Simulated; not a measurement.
A nudged elastic band was laid between two geometries of CH$_{6}$SSeSi (10 atoms, charge 0, multiplicity 1).

Level of theory: RKS B3LYP-D4/def2-SVP.

```
movable images  : 5
climbing image  : yes
spring          : 5.0 eV/Å²
optimiser       : quadratic models (default)
start path      : IDPP
force threshold : 0.05 eV/Å
iteration limit : 60
end points      : relaxed
```

Initial state:

```xyz
10
Properties=species:S:1:pos:R:3
C -1.231 1.157 -0.583
Se -0.508 0.869 1.235
Si 0.540 -1.115 0.802
S 1.919 -0.988 -0.861
H -0.433 1.016 -1.323
H -1.594 2.192 -0.616
H -2.062 0.466 -0.777
H -0.401 -2.187 0.375
H 1.208 -1.485 2.080
H 2.645 0.023 -0.329
```

Final state:

```xyz
10
Properties=species:S:1:pos:R:3
C -1.225 1.255 -0.501
Se -0.632 0.914 1.355
Si 0.658 -0.913 0.912
S 2.164 -0.411 -0.570
H -0.357 1.237 -1.172
H -1.680 2.254 -0.505
H -1.968 0.507 -0.808
H -0.115 -2.062 0.358
H 1.251 -1.287 2.224
H 1.986 -1.544 -1.290
```

(1) Which bonds break or form, and what moves?

(2) Give the energies along the band, and the barrier.

(3) What is the geometry of the highest image?

(4) What are the harmonic wavenumbers there?

Answers

(1) No bond is made or broken. The dihedral H9–Si3–S4–H10 goes from -62 to 108°.

(2) The run converged. The highest image is number 3 of 0 to 6, 0.145 eV above the first end and 0.087 eV above the last; the last end lies 0.058 eV above the first. A vibrational analysis at the climbing image gives one clearly imaginary mode, 205i cm⁻¹: a first-order saddle point.

| image | path coordinate (Å) | energy (eV) | dihedral H9–Si3–S4–H10 (°) |
| --- | --- | --- | --- |
| 0 | 0.00 | 0.000 | -62 |
| 1 | 0.64 | 0.016 | -50 |
| 2 | 1.28 | 0.084 | -21 |
| 3 | 1.92 | 0.145 | 20 |
| 4 | 2.52 | 0.104 | 55 |
| 5 | 3.11 | 0.067 | 84 |
| 6 | 3.70 | 0.058 | 108 |

(3) 
```xyz
10
Properties=species:S:1:pos:R:3
C -1.479 1.033 -0.671
Se -0.651 1.050 1.127
Si 0.670 -0.785 0.811
S 2.136 -0.459 -0.761
H -0.721 1.226 -1.442
H -2.220 1.843 -0.679
H -1.983 0.075 -0.856
H -0.191 -1.949 0.456
H 1.378 -1.038 2.095
H 3.144 -1.049 -0.077
```

(4) 205i, 36, 123, 134, 178, 382, 499, 508, 581, 680, 749, 836, 908, 922, 933, 1296, 1445, 1452, 2206, 2233, 2674, 3053, 3166, 3169 cm⁻¹.

Time of the run: 3.3 min on 2 threads of Arm Neoverse V2, with other jobs on the host, peak memory 0.28 GiB.
